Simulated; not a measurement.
Reaction (formal exchange of groups at the Si–Al bond): `[CH3][AlH][SiH2]S` + `C=C=C(O)Cl` → `C=C=C(O)[SiH2]S` + `[CH3][AlH][Cl]`

Gas-phase electronic energies from the program, PBE0-D4/def2-TZVP geometries. CCSD(T)/CBS is the MP2 limit (def2-TZVPP, def2-QZVPP) plus CCSD(T) − MP2 in def2-TZVPP, frozen cores. Functionals use def2-TZVPP. B3LYP here is the variant with VWN-RPA as its local correlation; programs differ in this. One conformer a species, not always the lowest.

```
             level  ΔE (eV)  difference from CCSD(T)/CBS
            PBE-D4    -2.29                         0.28
         r2SCAN-D4    -2.51                         0.06
          B3LYP-D4    -2.51                         0.06
           ωB97X-V    -2.50                         0.07
           ωB97M-V    -2.59                        -0.02
            B2PLYP    -2.57                         0.00
               PBE    -2.26                         0.31
              PBE0    -2.37                         0.20
    MP2/def2-TZVPP    -2.67                        -0.10
SCS-MP2/def2-TZVPP    -2.63                        -0.06
CCSD(T)/def2-TZVPP    -2.53                         0.04
     HF/def2-QZVPP    -2.74                        -0.17
    MP2/def2-QZVPP    -2.69                        -0.12
      HF/CBS(def2)    -2.74                        -0.17
     MP2/CBS(def2)    -2.71                        -0.14
    CCSD/CBS(def2)    -2.60                        -0.03
       CCSD(T)/CBS    -2.57                            0
```

Largest T1 diagnostic among the species: 0.013.

The D4 term adds −0.03 eV with B3LYP and −0.02 eV with PBE0; it sums over pairs of atoms, weighted by their polarisabilities, and B3LYP, whose exchange is more repulsive, gets the larger term. From PBE to PBE0 (25 % exact exchange), in def2-TZVPP and without D4, ΔE moves by −0.11 eV. In def2-TZVPP, CCSD(T) changes the Hartree–Fock value by +0.21 eV (the triples alone add +0.03 eV) and MP2 changes it by +0.07 eV.

CCSD(T)/CBS has its own doubt, a few kJ/mol and more with outer-core shells, so smaller differences from it don't rank the levels.

Wall times of runs on species here (7 to 12 atoms): PBE-D4/def2-TZVPP single point (4 runs), 2 to 4.6 s each on 2 to 4 threads; B3LYP-D4/def2-TZVPP single point (4 runs), 3 to 9 s each on 2 to 4 threads; B97M-V/def2-TZVPP single point (2 runs), 5.5 to 11 s each on 2 threads; wB97M-V/def2-TZVPP single point (4 runs), 7.5 to 19 s each on 2 to 4 threads; PBE0-D4/def2-TZVP relaxation (4 runs), 8 to 85 s each on 2 to 4 threads; PBE0-D4/def2-TZVP vibrational analysis (2 runs), 58 s to 2.3 min each on 2 threads. They ran on Arm Neoverse V1 or Intel Xeon Platinum 8259CL (where recorded). Some hosts were shared with other jobs. The program was a development build.
